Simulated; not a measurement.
**Question.** Predict a relaxed structure of trans-MnF2(en)2 (C₄H₁₆F₂MnN₄), charge 0, sextet, at r2SCAN-D4/def2-SVP.

**Answer.** 
```xyz
27

Mn   -0.062    0.071   -0.222
F    -1.987    0.083    0.263
F     1.791    0.124   -0.929
N    -0.609   -1.564   -1.745
C     0.498   -2.522   -1.727
C     0.758   -3.012   -0.307
N     1.030   -1.884    0.577
H    -1.479   -1.952   -1.372
H    -0.803   -1.242   -2.693
H     0.335   -3.400   -2.383
H     1.388   -1.972   -2.077
H    -0.133   -3.552    0.065
H     1.583   -3.754   -0.351
H     1.813   -1.319    0.200
H     1.233   -2.189    1.527
N    -0.230    1.087    1.923
C    -0.286    2.539    1.793
C    -0.907    2.928    0.456
N    -0.159    2.329   -0.651
H    -1.175    0.683    1.790
H     0.158    0.803    2.820
H    -0.870    3.037    2.595
H     0.742    2.944    1.853
H    -1.924    2.503    0.406
H    -0.974    4.033    0.401
H     0.826    2.606   -0.662
H    -0.557    2.594   -1.551
```
Point group C2 (tolerance 0.1 Å). The metal has 6 neighbours: F 1.98 Å, F 1.98 Å, N 2.30 Å, N 2.38 Å, N 2.38 Å, N 2.30 Å. This is one stationary point.

The r2SCAN-D4/def2-SVP relaxation behind this (27 atoms in its input) took 75 s of wall time on one NVIDIA H100 GPU, with 2 threads of AMD EPYC 7R13. The host and GPU were shared, so the time is rough. The program was a development build.
